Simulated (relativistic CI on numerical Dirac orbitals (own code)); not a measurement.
Radial Dirac CI calculation of P II.

Command:

```sh
python run_levels.py task.json out
```

Input:

```
atom P  Z=15  charge=1  electrons=14
nucleus A=31  rms_radius_fm=3.1889
hamiltonian dirac-coulomb  breit=on  qed=off  c_scale=1
orbitals kli  potential=per-configuration
slater_scale 1
correlation none
mixing on
grid step=0.0125 r_max=51.4
scf mixing=0.1 start=green max_iterations=150 tolerance=1e-05 node_fill=0.05
configurations
  [Ne] 3s2 3p2
  [Ne] 3s 3p3
  [Ne] 3s2 3p 3d
end
```

Output:

```
SCF 1: [Ne] 3s2 3p2
 iter      energy (Ha)   residual   last orbital (Ha)
    1      -339.498377   9.51e-01     -0.85030
    2      -339.942131   8.09e-01     -0.81056
    3      -341.159871   3.69e-02     -0.64695
    4      -341.159752   4.69e-02     -0.64138
    5      -341.164907   1.39e-03     -0.68801
    6      -341.164935   1.03e-03     -0.68797
    7      -341.164987   1.97e-04     -0.68764
    8      -341.164987   5.70e-05     -0.68765
    9      -341.164988   1.69e-06     -0.68773
SCF 2: [Ne] 3s 3p3
 iter      energy (Ha)   residual   last orbital (Ha)
    1      -339.159434   9.52e-01     -0.85030
    2      -339.606394   8.09e-01     -0.80916
    3      -340.810566   3.82e-02     -0.63991
    4      -340.810520   4.07e-02     -0.64226
    5      -340.817942   1.81e-03     -0.68384
    6      -340.817985   1.69e-03     -0.68383
    7      -340.818070   1.28e-04     -0.68291
    8      -340.818070   7.33e-05     -0.68283
    9      -340.818072   2.41e-06     -0.68293
SCF 3: [Ne] 3s2 3p 3d
 iter      energy (Ha)   residual   last orbital (Ha)
    1      -339.217699   9.24e-01     -0.32113
    2      -339.630146   7.84e-01     -0.30658
    3      -340.744083   4.81e-02     -0.25956
    4      -340.746413   5.24e-02     -0.26413
    5      -340.754523   3.83e-03     -0.27418
    6      -340.754607   1.79e-03     -0.27412
    7      -340.754654   1.91e-04     -0.27366
    8      -340.754657   1.18e-04     -0.27365
    9      -340.754658   3.91e-06     -0.27369
orbital energies (Ha): 1s -77.1122  2s -7.0540  2p1/2 -5.2441  2p3/2 -5.2104  3s -1.0185  3p1/2 -0.6900  3p3/2 -0.6877
configuration averages (Ha): Dirac-Coulomb, Breit, QED
  3s2 3p2                       -341.164988    0.069765    0.000000
  3s 3p3                        -340.818072    0.069725    0.000000
  3s2 3p 3d                     -340.754658    0.069636    0.000000
levels: no., configuration, term, J, E (cm-1), weight
   1 3s2 3p2                3P   0                0.0  1.00
   2 3s2 3p2                3P   1              165.5  1.00
   3 3s2 3p2                3P   2              477.0  1.00
   4 3s2 3p2                1D   2            11501.1  1.00
   5 3s2 3p2                1S   0            28267.9  1.00
   6 3s 3p3                 5S*  2            32319.7  1.00
   7 3s 3p3                 3D*  1            59991.9  0.78
   8 3s 3p3                 3D*  2            60017.0  0.78
   9 3s 3p3                 3D*  3            60058.1  0.78
  10 3s 3p3                 3P*  2            72727.9  0.72
  11 3s 3p3                 3P*  1            72759.4  0.72
  12 3s 3p3                 3P*  0            72773.6  0.72
  13 3s2 3p 3d              1D*  2            76783.4  0.77
  14 3s2 3p 3d              3F*  2            86209.5  1.00
lowest total energy -341.122152 Ha
end: converged
```

Against the reference input this run has: QED terms off, SCF tolerance 1e-05, SCF mixing 0.1. The reference run ends at -341.076377 Ha with Breit and QED terms.

With so few configurations and no correlation, terms lie too far apart (by 10 to 50 % or more near neutrality), their order can be wrong, and levels of other configurations are missing.

Run time about 0.061 s of CPU on one thread of Intel Xeon 6975P-C (shared host).
